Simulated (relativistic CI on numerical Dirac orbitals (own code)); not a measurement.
# Inner-shell lines of Pd30+

Computed by Dirac-Coulomb-Breit CI, KLI orbitals optimised for each configuration, QED by a radiative potential, unscaled Slater integrals (own radial code, finite nucleus).

CI space (outside the closed core 1s2 2s2): 2p6.3s2.3p4, 2p5.3s2.3p4.3d, 2p5.3s2.3p4.4s, 2p5.3s2.3p4.4d, 2p5.3s.3p5.3d, 2p5.3s.3p5.4d, 2p5.3s.3p5.4s. Levels of other configurations are missing.

The table holds the strongest lines. The upper levels have an inner-shell vacancy. Auger decay, open to those above the ionisation limit, is not computed, and radiative decays to configurations outside the model are missing too. Absolute energies can be off by a few tenths of a per cent, so close lines can change order. LS names give the leading component, which can be well under half, for lower levels too. Brackets number the levels in order of energy.

```
E (eV)                       Upper                 Lower   A (s⁻¹)  gA (s⁻¹)
3051.6   2p5.3s2.3p4.3d 3D°_3 [40]  2p6.3s2.3p4 3P_2 [1]  1.08e+14  7.58e+14
3054.7   2p5.3s2.3p4.3d 3D°_2 [84]  2p6.3s2.3p4 3P_1 [3]  1.55e+14  7.77e+14
3055.3   2p5.3s2.3p4.3d 3F°_3 [88]  2p6.3s2.3p4 1D_2 [4]  7.75e+13  5.43e+14
3058.3   2p5.3s2.3p4.3d 3P°_2 [48]  2p6.3s2.3p4 3P_2 [1]  6.63e+13  3.31e+14
3058.7   2p5.3s2.3p4.3d 3D°_1 [85]  2p6.3s2.3p4 3P_1 [3]  2.02e+14  6.06e+14
3059.2   2p5.3s2.3p4.3d 3D°_3 [92]  2p6.3s2.3p4 1D_2 [4]  5.32e+13  3.73e+14
3060.5   2p5.3s2.3p4.3d 3D°_2 [94]  2p6.3s2.3p4 1D_2 [4]  7.23e+13  3.61e+14
3062.1  2p5.3s2.3p4.3d 3D°_1 [109]  2p6.3s2.3p4 3P_0 [5]  2.24e+14  6.73e+14
3063.4   2p5.3s2.3p4.3d 3D°_2 [95]  2p6.3s2.3p4 1D_2 [4]  1.60e+14  7.99e+14
3063.8   2p5.3s2.3p4.3d 1F°_3 [96]  2p6.3s2.3p4 1D_2 [4]  8.09e+13  5.66e+14
3066.6   2p5.3s2.3p4.3d 3G°_3 [56]  2p6.3s2.3p4 3P_2 [1]  7.18e+13  5.03e+14
3195.8  2p5.3s2.3p4.3d 3P°_2 [165]  2p6.3s2.3p4 3P_2 [1]  9.53e+13  4.76e+14
3202.9  2p5.3s2.3p4.3d 1F°_3 [228]  2p6.3s2.3p4 1D_2 [4]  1.69e+14  1.18e+15
3203.9  2p5.3s2.3p4.3d 3D°_3 [177]  2p6.3s2.3p4 3P_2 [1]  1.58e+14  1.11e+15
3207.2  2p5.3s2.3p4.3d 3D°_1 [197]  2p6.3s2.3p4 1S_0 [2]  1.13e+14  3.39e+14
3217.4  2p5.3s2.3p4.3d 3D°_1 [247]  2p6.3s2.3p4 3P_0 [5]  1.11e+14  3.32e+14
3218.3  2p5.3s2.3p4.3d 3P°_2 [238]  2p6.3s2.3p4 1D_2 [4]  9.54e+13  4.77e+14
3818.8  2p5.3s2.3p4.4d 3D°_3 [341]  2p6.3s2.3p4 3P_2 [1]  5.88e+13  4.12e+14
3820.2  2p5.3s2.3p4.4d 3P°_2 [342]  2p6.3s2.3p4 3P_2 [1]  7.16e+13  3.58e+14
3833.3  2p5.3s2.3p4.4d 1F°_3 [422]  2p6.3s2.3p4 1D_2 [4]  5.04e+13  3.53e+14
```

Cost: the run behind this took 1.9 s of wall time on one thread (processor not recorded).
